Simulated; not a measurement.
Excited configurations of the thorium ion Th+: one electron is placed in a higher orbital outside [Rn] 5f1 6d1. The ground configuration is [Rn] 6d1 7s2. Method: Dirac Kohn-Sham, BLYP, spin-unpolarised, spherical densities, finite nucleus; open shells fill j = l - 1/2 first; Fermi nuclear charge, rms radius 5.7848 fm; computed with a radial shooting solver on a logarithmic mesh with Libxc functionals. Excitation = E - E(ground); binding = E(ion) - E, where the ion is the core of charge +2; n* = 2/sqrt(2 binding) in atomic units, and the quantum defect is n - n*.

| outer orbital | excitation (eV) | binding (eV) | n* | quantum defect | eigenvalue (eV) | <r> (bohr) |
|---|---|---|---|---|---|---|
| 6f5/2 | 8.585 | 3.431 | 3.982 | 2.018 | -2.317 | 8.680 |
| 7p1/2 | 3.541 | 8.475 | 2.534 | 4.466 | -6.247 | 4.736 |
| 7d3/2 | 7.534 | 4.483 | 3.484 | 3.516 | -3.281 | 7.885 |

Estimate the row for 7s1/2.

Answer. excitation (eV) 0.481; binding (eV) 11.535; n* 2.172; quantum defect 4.828; eigenvalue (eV) -8.823; <r> (bohr) 3.933. The Delta-SCF ionisation energy is 12.016 eV (NIST Atomic Spectra Database: 12.1 eV, measured). Self-interaction in the functional shifts the binding energies and quantum defects, so they are the method's values and not measured ones. Spin polarisation and multiplet splitting are left out, so open shells lie too high by an amount that depends on their filling.

Beside tabulated values, note that spin-unpolarised runs miss the spin-polarisation part of the exchange energy of open shells.

Time and hardware: 6 timed runs behind this needed 0.18 to 0.24 s of wall time each (median 0.2 s), on one thread (processor not recorded).
